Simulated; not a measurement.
Stretching the B1–H2 bond in BCl2H (SMILES ClBCl) (multiplicity 1 held, fragments rigid). Energies count from the point at 1.182 Å.
Geometry at that point (charge 0, multiplicity 1):
```xyz
4

B     -0.4996    -0.3156    -0.3776
H     -1.3415    -0.8474    -1.0138
Cl    -0.3583     1.4202    -0.4187
Cl     0.5841    -1.2776     0.5894
```

Restricted levels (R-, RO-) in cc, def2 and unpolarised 6-31G sets keep to the state of the molecule at rest. U- levels take the lowest unrestricted solution at each point, which mixes spins at long bonds. Levels need not reach the same state.

Frozen-core correlation.

Codes used: the program with Gaussian orbitals.

Q: One of these levels gives 549.5 kJ/mol for the energy at R = 3.781 Å. Name it.
(A) R-HF/cc-pV(D+d)Z
(B) U-CCSD/cc-pV(D+d)Z
(C) R-CCSD(T)/cc-pV(D+d)Z
(D) R-SCS-MP2/cc-pV(D+d)Z

A: D, R-SCS-MP2/cc-pV(D+d)Z. The others give 754.4 (R-HF/cc-pV(D+d)Z), 441.2 (U-CCSD/cc-pV(D+d)Z), 407.5 (R-CCSD(T)/cc-pV(D+d)Z). At so long a bond restricted coupled cluster breaks down: the perturbative triples overshoot and pull the R-CCSD(T) value below the U-CCSD one, which is a failure of the method and not the bond's true energy.

Doubts at one or more of the structures used: a restricted determinant that unrestricted orbitals would lower (R-HF/cc-pV(D+d)Z, R-SCS-MP2/cc-pV(D+d)Z, R-CCSD(T)/cc-pV(D+d)Z); a spin-contaminated determinant (U-CCSD/cc-pV(D+d)Z); other coupled-cluster roots lie near (R-CCSD(T)/cc-pV(D+d)Z); T1 above 0.05 (R-CCSD(T)/cc-pV(D+d)Z).
